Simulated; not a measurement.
The numbers below are computed, except where a source is named.
Task: The thorium ion Th4+, 86 electrons, occupied as [Rn]. Code: a radial shooting solver on a logarithmic mesh with Libxc functionals. Model: scalar-relativistic Kohn-Sham, PBE, spin-polarised, spherical densities, finite nucleus; Fermi nuclear charge, rms radius 5.7848 fm. Some entries of the table are withheld. Estimate them.

orbital  occ.  eigenvalue (eV)  <r> (bohr)  <r^2> (bohr^2)
1s          2        -109943.7     0.01410       0.0002786
2s          2        -20417.43     0.05924        0.004174
2p          6        -17104.51     0.05487             (1)
3s          2        -5142.828      0.1528         0.02673
3p          6              (2)      0.1565         0.02843
3d         10        -3383.891         (3)         0.02364
4s          2        -1318.071      0.3318          0.1242
4p          6        -1015.232      0.3564          0.1442
4d         10        -700.2111      0.3706          0.1581
4f         14        -362.9513      0.3702          0.1609
5s          2        -316.2069      0.6974          0.5434
5p          6        -223.8617      0.7844          0.6902
5d         10        -124.0874      0.9273          0.9760
6s          2         -78.3430       1.517           2.560
6p          6         -55.0541       1.809           3.647

Result: 
(1) 2p <r^2> (bohr^2): 0.003689
(2) 3p eigenvalue (eV): -4217.217
(3) 3d <r> (bohr): 0.1422

Timing: the calculation behind this took 0.32 s (wall time) on one thread (processor not recorded).
